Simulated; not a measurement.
C2H5ClZn, SMILES `C[CH](Cl)[ZnH]`. Total charge 0; spin multiplicity 1. For Zn the d shell is correlated and the shells below it are frozen. Scalar relativity is left out up to krypton.

```csv
atom,x (Å),y (Å),z (Å)
C1,0.2067,0.9238,-0.7044
C2,0.1549,0.0494,0.5272
Cl3,-1.2309,0.5775,1.5917
Zn4,-0.2450,-1.8618,0.3234
H5,0.3011,1.9829,-0.4444
H6,1.0747,0.6462,-1.3112
H7,-0.6847,0.8121,-1.3251
H8,1.0382,0.2186,1.1447
H9,-0.6151,-3.3486,0.1981
```

Task: Give the diagnostics of a CCSD(T)/def2-TZVPP run (frozen core). (Best estimate.)

Result: the program gave: T1 = 0.0136, largest single amplitude 0.017, largest double 0.018, (T) share of the correlation energy 3.6 %, 10 CCSD cycles. The RHF solution is stable towards an unrestricted one. T1 lies under the customary mark of 0.02 for closed shells.
